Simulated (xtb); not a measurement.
The xtb input for SeCl2 in a triplet state (an excited state, as the ground state is a singlet), at a GFN2-xTB geometry with unequal Se–Cl bonds:
```
$ xtb coord --gfn 1 --uhf 2 --json

# file coord
$coord
      0.1708041052       0.2056124636       1.5454868485  se
      1.8457773311       2.2325082707      -1.4031570421  cl
     -2.1873855226      -2.6437331789      -1.6878166928  cl
$end
```

Q: Estimate the partial charges in atom order that GFN1-xTB (xtb) returns for this input.

A: Se1 0.23, Cl2 0.06, Cl3 -0.29

Q: Give the total energy at the level GFN1-xTB.

A: -11.7625 Eh
